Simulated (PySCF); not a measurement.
C5H11O2Si: g tensor and hyperfine couplings

Compound: C₅H₁₁O₂Si (doublet state).
Z-matrix (Å and degrees, GFN2-xTB geometry), rows numbered from 1:
```
C 
C   1  1.5285
C   2  1.5006  1  111.86
C   3  1.3235  2  122.49  1    87.02
O   4  1.3116  3  136.00  2   172.25
C   5  1.4257  4  119.13  3   -33.59
O   3  1.3831  2  117.15  1   -84.59
Si  7  1.6175  3  136.95  2    36.92
H   1  1.0870  2  109.91  3   -60.90
H   1  1.0876  2  110.68  3    59.06
H   1  1.0878  2  110.15  3   179.10
H   2  1.0916  1  109.72  3  -120.33
H   2  1.0906  1  109.41  3   120.42
H   6  1.0921  5  110.24  4    60.61
H   6  1.0884  5  106.45  4  -179.36
H   6  1.0932  5  110.49  4   -60.00
H   8  1.4651  7  110.77  3    65.58
H   8  1.4655  7  112.33  3   -56.59
H   8  1.4571  7   99.29  3  -175.35
```

The hyperfine couplings belong to this conformer and change with its torsions.

As a line formula: `CC/C(=[C]/OC)O[SiH3]` [radical].

Computed, not measured: UKS B3LYP, pcH-1 on C H O Si, non-relativistic, mean-field spin-orbit, GIAO (PySCF 2.14.0). Geometry: GFN2-xTB, one conformer, isolated molecule. A GFN2-xTB geometry isn't a minimum of the functional, and hyperfine couplings can be far from their values at a DFT geometry. The frame is twisted about the C3–C4 bond at this geometry (dihedral O7–C3–C4–O5 = -16°); couplings at other torsion angles weren't computed. Stability of the SCF solution: not tested.

| Quantity | Value |
| --- | --- |
| g1, g2, g3 | 2.00205, 2.00284, 2.00344 |
| g_iso | 2.00278 |
| Form of g | rhombic: the two nearest values differ by 43 % of g3 − g1 |
| ⟨S²⟩ | 0.7549 (exact 0.7500) |
| α and β electrons | 36, 35 |
| Total energy | -637.03593 Eh |
| Basis functions | 320 |

Hyperfine couplings atom by atom, in MHz; T1 to T3 are the principal values of the dipolar part; ρ(0) is the spin density at the nucleus:

```csv
atom,isotope,a_iso,of which spin–orbit,T1,T2,T3,Mulliken spin population,ρ(0) (bohr⁻³)
C1,13C,-1.5,0.0,-0.8,-0.3,1.0,0.00,-0.0013
C2,13C,8.3,0.0,-2.1,-1.2,3.2,0.01,0.0074
C3,13C,112.9,0.0,-12.7,-5.4,18.1,-0.02,0.1004
C4,13C,408.0,0.0,-67.1,-53.4,120.5,0.83,0.3630
O5,17O,-107.1,0.0,-49.3,23.9,25.4,0.10,0.1767
C6,13C,16.0,0.0,-4.3,-3.6,7.9,0.02,0.0142
O7,17O,-40.1,0.0,-18.0,8.2,9.8,0.04,0.0661
Si8,29Si,2.0,0.0,-2.0,0.9,1.1,0.00,-0.0023
H9,1H,0.0,0.0,-2.6,-2.2,4.8,0.00,0.0000
H10,1H,-0.2,0.0,-1.4,-1.2,2.7,0.00,0.0000
H11,1H,0.8,0.0,-1.0,-1.0,2.0,0.00,0.0002
H12,1H,-3.2,0.0,-1.9,-1.7,3.6,0.00,-0.0007
H13,1H,6.9,0.0,-5.1,-2.6,7.7,0.00,0.0015
H14,1H,12.8,0.0,-4.2,-1.3,5.5,0.01,0.0029
H15,1H,-1.1,0.0,-3.6,-2.3,5.9,0.00,-0.0002
H16,1H,5.2,0.0,-4.1,-2.9,7.0,0.01,0.0012
H17,1H,0.1,0.0,-1.0,-0.9,1.9,0.00,0.0000
H18,1H,1.2,0.0,-0.9,-0.7,1.6,0.00,0.0003
H19,1H,4.0,0.0,-0.9,-0.7,1.6,0.00,0.0009
```

Largest spin populations (Mulliken): C4 (+0.83) and O5 (+0.10). C4 is the only atom above +0.15.

Axes: g2 points within 7° of the C3–C4 bond.

Under fast tumbling the dipolar parts average out, and these isotropic splittings remain: 3 × 1H (H14/H15/H16, I = 1/2, 4 lines) with 0.20 mT, 2 × 1H (H12/H13, I = 1/2, 3 lines) with 0.07 mT and 3 × 1H (H17/H18/H19, I = 1/2, 4 lines) with 0.06 mT.

Nuclei that the bonding pattern makes equivalent are averaged, as if the motion that swaps them (rotation, inversion, ring flip) were fast. The three 1H nuclei of mean +5.7 MHz run from -1.1 to 12.8 MHz in the frozen geometry. The 1H value of +1.8 MHz is a mean of couplings from -3.2 to 6.9 MHz in this one geometry, not an average over conformers.

The 13C coupling of C4 (408.0 MHz) shows only in satellite lines or after enrichment, since that isotope makes up about 1.07 % of natural carbon.

The 17O coupling of O5 (-107.1 MHz) shows only in satellite lines or after enrichment, since that isotope makes up about 0.038 % of natural oxygen.

Cost: the PySCF run behind this (19 atoms in its input) took 3.5 min on one thread of Arm Neoverse N1, with a peak memory of 1 GiB. The host was shared with other jobs.
